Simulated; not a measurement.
Q: These are the eigenvalues of the occupied orbitals of an atom or ion with whole-number occupations (eV). Method: scalar-relativistic Kohn-Sham, PBE, spin-unpolarised, spherical densities, point nucleus; computed with a radial shooting solver on a logarithmic mesh with Libxc functionals.

orbital  eigenvalue
1s        -110778.8

Which element is it, and in what charge state? The configuration may be excited.

A: Z = 86, radon, charge +84: Rn84+ in [He]. The 1s level, -4071 hartree, gives Z - s = 90.2 by -(Z - s)^2/2, which with screening and relativity narrows Z to a few neighbours, and the depths must fix Z and the occupations together.

Run time: the calculation behind this took 0.04 s of wall time on one thread (processor not recorded).
